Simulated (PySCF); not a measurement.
Geometry:
```csv
atom,x (Å),y (Å),z (Å)
C1,-1.965,-1.301,-0.367
N2,-1.274,-0.226,0.348
C3,-1.450,-0.392,1.795
Al4,-2.039,1.634,-0.204
C5,-0.213,2.416,0.018
C6,0.706,1.252,0.412
C7,0.165,-0.100,-0.063
C8,1.034,-1.285,0.345
Si9,2.796,-1.236,-0.346
H10,-3.042,-1.249,-0.149
H11,-1.828,-1.172,-1.448
H12,-1.598,-2.296,-0.064
H13,-2.522,-0.373,2.028
H14,-1.022,-1.344,2.149
H15,-0.977,0.439,2.334
H16,-2.508,1.361,-1.720
H17,-3.203,1.881,0.878
H18,0.111,2.839,-0.948
H19,-0.137,3.235,0.751
H20,1.726,1.364,0.001
H21,0.848,1.210,1.506
H22,0.119,-0.065,-1.167
H23,1.116,-1.355,1.444
H24,0.593,-2.235,0.000
H25,3.392,-2.604,-0.254
H26,2.766,-0.816,-1.782
H27,3.666,-0.291,0.414
```

Geometry: PBE0-D3(BJ)/def2-SVP; GIAO shifts from PySCF, gas phase, non-relativistic, averaged over equivalent atoms.

At PBE0/pcSseg-1 (257 basis functions, 45 s wall time on 1 thread of an AMD EPYC 9R45 96-Core, shared host):
```json
{"atoms": "C7", "δ (ppm)": "67.8"}
{"atoms": "C1", "δ (ppm)": "45.0"}
{"atoms": "C3", "δ (ppm)": "35.9"}
{"atoms": "C6", "δ (ppm)": "32.8"}
{"atoms": "C8", "δ (ppm)": "3.2"}
{"atoms": "C5", "δ (ppm)": "-2.1"}
{"atoms": "N2", "δ (ppm)": "52.6"}
{"atoms": "Al4", "δ (ppm)": "103.2"}
{"atoms": "Si9", "δ (ppm)": "-64.2"}
{"atoms": "H17", "δ (ppm)": "4.17"}
{"atoms": "H16", "δ (ppm)": "4.14"}
{"atoms": "H25/H26/H27", "δ (ppm)": "3.92"}
{"atoms": "H10/H11/H12", "δ (ppm)": "2.40"}
{"atoms": "H22", "δ (ppm)": "2.37"}
{"atoms": "H13/H14/H15", "δ (ppm)": "2.08"}
{"atoms": "H20", "δ (ppm)": "2.01"}
{"atoms": "H21", "δ (ppm)": "1.29"}
{"atoms": "H24", "δ (ppm)": "0.82"}
{"atoms": "H23", "δ (ppm)": "0.46"}
{"atoms": "H18", "δ (ppm)": "0.15"}
{"atoms": "H19", "δ (ppm)": "0.05"}
```

δ = σ(ref) − σ, references computed at the same level: 13C (184.41 ppm) and 29Si (351.99 ppm) and 1H (31.27 ppm) against TMS; 15N (265.67 ppm) against NH3; AlH4- for 27Al (489.28 ppm).

Predict the values at HF/pcSseg-1 on the same geometry.

## Answers


```tsv
atoms	δ at HF/pcSseg-1	change
C7	58.3	-9.5
C1	41.0	-4.0
C3	33.3	-2.6
C6	27.5	-5.3
C8	2.3	-0.9
C5	-3.4	-1.3
N2	27.5	-25.1
Al4	82.2	-21.0
Si9	-56.4	+7.8
H17	3.73	-0.44
H16	3.67	-0.47
H25/H26/H27	3.69	-0.23
H10/H11/H12	2.29	-0.11
H22	1.90	-0.47
H13/H14/H15	2.01	-0.07
H20	1.59	-0.42
H21	0.97	-0.32
H24	0.58	-0.24
H23	0.25	-0.21
H18	-0.07	-0.22
H19	-0.13	-0.18
```

Referencing at the same level of theory: 13C (σ = 190.85 ppm) and 29Si (σ = 393.43 ppm) and 1H (σ = 31.69 ppm) against TMS; 15N (σ = 265.72 ppm) vs NH3; 27Al (σ = 516.24 ppm) vs AlH4-.

The largest change is at N2 (donor nitrogen of a Lewis adduct). Cost: 257 basis functions, 23 s wall time on 1 thread of an AMD EPYC 9R45 96-Core, shared host. The order of the carbon signals is the same at both levels.

Experimental scales use liquid or dissolved standards, which lie at an offset from isolated NH3 (liquid NH3: subtract about 20 ppm).
